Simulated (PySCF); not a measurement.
B(H)3(CO) anion (CH₃BO), SMILES B.[C-]#[O+] (of its parts, which are bonded in the computed structure), charge -1, multiplicity 2. Atoms are numbered in the order given.

```xyz
6

B     -0.1027    -1.3167     0.0000
H     -1.3438    -1.3658     0.0000
H      0.3777    -1.8571    -1.0021
H      0.3777    -1.8571     1.0021
O     -0.1588     1.2902     0.0000
C      0.3955     0.2236     0.0000
```
Charge -1, spin multiplicity 2.

The structure is a stationary point at B3LYP-D3(BJ)/def2-SVPD. The spin state was assumed, not searched. The isomer is the one that the SMILES or the coordinates give; other isomers of the formula were not compared.

Level of theory: PBE/pcH-1 in PySCF.

Unrestricted Kohn–Sham, ⟨S²⟩ = 0.752. Hyperfine tensors hold the contact and dipolar terms, without spin-orbit corrections.

Question: Estimate the hyperfine couplings. (Estimate from the structure and the level; the computed values follow.)

Answer: 
```tsv
nucleus	A(iso) (MHz)	A(iso) (G)	dipolar principal values (MHz)
11B no. 1	112.9	40.3	-9.8, -9.3, 19.2
1H no. 2	57.5	20.5	-6.1, -2.8, 8.9
1H no. 3	-8.0	-2.9	-6.3, -4.2, 10.5
1H no. 4	-8.0	-2.9	-6.3, -4.2, 10.5
17O no. 5	-23.1	-8.3	-100.1, 47.4, 52.7
13C no. 6	132.1	47.1	-52.8, -52.8, 105.6
```

Question: And the g tensor (effective nuclear charges for spin-orbit coupling, GIAO)? (The exact figures need the calculation; the answer reports its results.)

Answer: principal values 1.9910, 2.0021, 2.0047; isotropic 1.9993.
